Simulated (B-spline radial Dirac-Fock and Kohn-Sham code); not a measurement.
**The free berkelium atom: differential elastic cross section for electrons at 751 eV**

Level of theory: relativistic (Dirac) partial waves in the static field of the Dirac-Fock atom with Furness-McCarthy exchange, without polarisation or absorption potentials; a radial B-spline solver.

Input of the calculation (task.json; shells as n, l, electrons):

```json
{"items": [{
  "Z": 97,
  "q": 0,
  "cfg": [[1, 0, 2], [2, 0, 2], [2, 1, 6], [3, 0, 2], [3, 1, 6], [3, 2, 10], [4, 0, 2], [4, 1, 6], [4, 2, 10], [4, 3, 14], [5, 0, 2], [5, 1, 6], [5, 2, 10], [5, 3, 9], [6, 0, 2], [6, 1, 6], [7, 0, 2]],
  "A": 247,
  "rrms": 5.8153,
  "do": "elastic",
  "energies": [[751.0, 0]],
  "theta": [0, 0.5, 1, 2, 4, 8, 12, 16, 24, 32, 45, 60, 75, 90, 105, 120, 135, 150, 165, 180]
}]}
```

Launch: `python xray2_run.py task.json out`

| θ (°) | dσ/dΩ (a₀²/sr) | Sherman function |
| --- | --- | --- |
| 0 | 276 | 0.000 |
| 0.5 | 272 | 0.000 |
| 1 | 263 | 0.000 |
| 2 | 229 | 0.000 |
| 4 | 141 | 0.001 |
| 8 | 42.4 | 0.002 |
| 12 | 15.6 | 0.006 |
| 16 | 7.02 | 0.008 |
| 24 | 2.29 | -0.016 |
| 32 | 0.824 | -0.073 |
| 45 | 0.579 | 0.069 |
| 60 | 0.373 | 0.191 |
| 75 | 0.0373 | -0.648 |
| 90 | 0.453 | -0.053 |
| 105 | 0.176 | 0.036 |
| 120 | 0.104 | -0.309 |
| 135 | 0.396 | -0.115 |
| 150 | 0.0323 | -0.234 |
| 165 | 0.415 | 0.026 |
| 180 | 1.10 | 0.000 |

The total elastic cross section is 14.7 a₀², the first transport cross section 3.35 a₀² and the second, weighted with (3/2) sin²θ, 3.97 a₀². The mean deflection is ⟨1 − cos θ⟩ = 0.228, and 10 % of the collisions scatter beyond 90°.

On this grid of angles the cross section has minima near 75°, 120°, 150°, from interference among the few low partial waves with large phase shifts.

Phase shifts modulo π (rad) for κ = −1 to −5: 0.070, 0.843, -1.410, -0.639, 0.248.
